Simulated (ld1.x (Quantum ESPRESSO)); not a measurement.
## Logarithmic derivatives: bromine, RRKJ

ld1.x (Quantum ESPRESSO) 7.5 input, shortened:

```
&input
   title='Br', zed=35., rel=0, dft='PBE', iswitch=3,
   config='[Ar] 3d10 4s2 4p4.75'
 /
 &inputp
   pseudotype=2, tm=.false., rho0=0.01, lloc=0,
   nlcc=.false.
 /
3
4P  2  1   4.75   0.00  1.15  1.15  0.0
3D  3  2  10.00   0.00  1.10  1.10  0.0
4S  1  0   2.00   0.00  1.40  1.40  0.0
 &test
   configts(1)='3d10 4s2 4p4.75'
 /
```

The phase is arctan(r·u′/u) with u = r·R(r), unwrapped; energies in Ry, scanned from -7 to 5 Ry. A pole is an energy at which the radial function vanishes at the test radius. The pseudo phase is shifted by a multiple of π to meet the all-electron one at the reference energy, and phase errors are pseudo minus all-electron; the curves can meet again beyond the range given. Levels narrower than the energy grid can be missing from the lists of poles.

| channel | radius (bohr) | reference energy (Ry) | poles, all-electron | poles, pseudo | unbroken range about the reference energy with phases within 0.05 rad | phase error 1 Ry above the reference energy (rad) |
| --- | --- | --- | --- | --- | --- | --- |
| s | 1.55 | -1.61 | 4.50 | 3.97 | the whole range | -0.004 |
| p | 1.55 | -0.75 | none | -0.48 | below -0.5 | -3.073 |
| d | 1.55 | -5.22 | -5.04 | -5.04 | below -1.5 | +0.013 |

Note: ghost state, extra bound levels that the all-electron valence spectrum of the same l lacks: p at -6.6 eV. A true bound ghost makes a file unfit for plane-wave use.

Phases in the d channel:

| E (Ry) | all-electron | pseudo |
| --- | --- | --- |
| -7.00 | 1.288 | 1.296 |
| -6.74 | 1.274 | 1.283 |
| -6.48 | 1.256 | 1.266 |
| -6.22 | 1.229 | 1.241 |
| -5.96 | 1.183 | 1.198 |
| -5.70 | 1.078 | 1.097 |
| -5.44 | 0.542 | 0.582 |
| -5.18 | -1.380 | -1.380 |
| -4.92 | -1.648 | -1.642 |
| -4.66 | -1.726 | -1.716 |
| -4.40 | -1.766 | -1.754 |
| -4.14 | -1.791 | -1.778 |
| -3.88 | -1.811 | -1.795 |
| -3.62 | -1.828 | -1.810 |
| -3.36 | -1.843 | -1.822 |
| -3.10 | -1.857 | -1.834 |
| -2.84 | -1.871 | -1.845 |
| -2.58 | -1.886 | -1.856 |
| -2.32 | -1.901 | -1.867 |
| -2.06 | -1.916 | -1.878 |
| -1.80 | -1.933 | -1.890 |
| -1.54 | -1.951 | -1.902 |
| -1.28 | -1.970 | -1.915 |
| -1.02 | -1.992 | -1.928 |
| -0.76 | -2.017 | -1.943 |
| -0.50 | -2.044 | -1.958 |
| -0.24 | -2.075 | -1.975 |
| 0.02 | -2.111 | -1.993 |
| 0.28 | -2.154 | -2.013 |
| 0.54 | -2.203 | -2.035 |
| 0.80 | -2.262 | -2.060 |
| 1.06 | -2.334 | -2.087 |
| 1.32 | -2.421 | -2.118 |
| 1.58 | -2.529 | -2.153 |
| 1.84 | -2.661 | -2.192 |
| 2.10 | -2.822 | -2.237 |
| 2.36 | -3.010 | -2.290 |
| 2.62 | -3.218 | -2.350 |
| 2.88 | -3.430 | -2.421 |
| 3.14 | -3.629 | -2.504 |
| 3.40 | -3.802 | -2.601 |
| 3.66 | -3.947 | -2.713 |
| 3.92 | -4.065 | -2.842 |
| 4.18 | -4.161 | -2.986 |
| 4.44 | -4.239 | -3.140 |
| 4.70 | -4.304 | -3.300 |
| 4.96 | -4.358 | -3.456 |

The run behind this took 3.9 s (wall time) on one thread (processor not recorded).
